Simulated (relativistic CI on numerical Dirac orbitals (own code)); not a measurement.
The 6d ions of charge 6+

Method of calculation: Dirac-Coulomb-Breit CI, orbitals from a KLI potential per configuration, a model potential for QED, valence Slater integrals scaled by 0.75 (own radial code, finite nucleus).

Each species is treated in one configuration, given outside its closed core, with all valence electrons in the open shell. Radial values are for the open shell of highest l, unscaled and averaged over j; ζ includes the Breit term. Labels give the leading LS character, summed over repeated terms.

```csv
Ion,Configuration,Its lowest level,LS weight (%),⟨r⟩ (bohr),⟨r²⟩ (bohr²),F² (cm⁻¹),F⁴ (cm⁻¹),g_J,g√(J(J+1))
Bh6+,6d,²D3/2,100,1.696,3.223,,,0.799,1.55
Hs6+,6d²,³F2,80,1.65,3.051,65580,44720,0.742,1.82
Mt6+,6d³,?,?,?,?,?,?,?,?
Ds6+,6d⁴,³P0,55,1.562,2.735,69150,47190,,0.00
Rg6+,6d⁵,J = 5/2 (mixed),30,1.521,2.595,70950,48430,1.469,4.35
Cn6+,6d⁶,J = 4 (mixed),42,1.482,2.465,72740,49670,1.299,5.81
```

Problem. Fill in the row of Mt6+.

Solution. Its lowest level ⁴F3/2; LS weight (%) 59; ⟨r⟩ (bohr) 1.605; ⟨r²⟩ (bohr²) 2.887; F² (cm⁻¹) 67360; F⁴ (cm⁻¹) 45950; g_J 0.632; g√(J(J+1)) 1.22.

Run times: 6 timed runs behind this took 0.25 to 0.27 s of wall time each (median 0.26 s), on one thread (processor not recorded).
